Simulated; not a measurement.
Q: Charge is removed step by step from the 6s level of Pm, starting from [Xe] 4f5 6s2. Code: a radial shooting solver on a logarithmic mesh with Libxc functionals. Model: scalar-relativistic Kohn-Sham, PBE, spin-unpolarised, spherical densities, finite nucleus; Fermi nuclear charge, rms radius 4.962 fm. At the starting occupation the eigenvalue is -3.542 eV. Estimate the energy to remove one whole electron from this level, the eigenvalue at the end, and how far E(n) bends from a straight line.

A: Delta-SCF 5.873 eV; final eigenvalue -8.310 eV; the deviation from the straight line is -0.596 eV at 0.5 electron removed, the largest on the grid computed. Slater's transition state (half an electron removed) gives 5.850 eV. Integrating minus the eigenvalue over the occupation (Janak's theorem) gives 5.875 eV. In this scalar-relativistic scheme the density is built from large components alone, so the theorem holds only approximately. The mean slope of the eigenvalue, de/dn, is 4.77 eV per electron. Ionisation energy of Pm in the NIST Atomic Spectra Database: 5.582 eV (measured).

Beside tabulated values, note that spin-unpolarised runs miss the spin-polarisation part of the exchange energy of open shells.

Timing: 11 timed runs behind this took 0.18 to 0.2 s of wall time each (median 0.19 s), on one thread (processor not recorded).
